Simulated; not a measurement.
Results of a calculation; reference values are marked as such.
All-electron atom: the strontium ion Sr30+ in [He] 2s2 2p4.

Code: a radial shooting solver on a logarithmic mesh with Libxc functionals. Model: scalar-relativistic Kohn-Sham, LDA (Slater exchange, Perdew-Wang correlation), spin-polarised, spherical densities, point nucleus; open shells are filled with parallel spins first (spin-orbit coupling, left out, can overturn this in heavy ions).

Energy parts (eV):
part                       energy
total                  -64138.134
kinetic                 66171.548
electron-nucleus      -135950.083
Hartree                  6953.336
exchange-correlation    -1312.936

Orbitals (lengths in bohr, moments of r in powers of bohr; r(90%) holds 90 % of the orbital's charge):
[
 {"orbital": "1s up", "occ.": "1", "eigenvalue (eV)": "-17791.77", "r(90%)": "0.0700", "<r>": "0.03914"},
 {"orbital": "1s down", "occ.": "1", "eigenvalue (eV)": "-17774.94", "r(90%)": "0.0699", "<r>": "0.03911"},
 {"orbital": "2s up", "occ.": "1", "eigenvalue (eV)": "-3813.612", "r(90%)": "0.255", "<r>": "0.1659"},
 {"orbital": "2s down", "occ.": "1", "eigenvalue (eV)": "-3789.711", "r(90%)": "0.255", "<r>": "0.1664"},
 {"orbital": "2p up", "occ.": "3", "eigenvalue (eV)": "-3618.670", "r(90%)": "0.231", "<r>": "0.1432"},
 {"orbital": "2p down", "occ.": "1", "eigenvalue (eV)": "-3589.828", "r(90%)": "0.232", "<r>": "0.1436"}
]

The highest occupied level is 2p down at -3589.8 eV. Spin moment in Bohr magnetons: 2. The density falls to 0.001 e/bohr^3 at r = 0.58 bohr.

Run time: the run behind this took 0.08 s of wall time on one thread (processor not recorded).
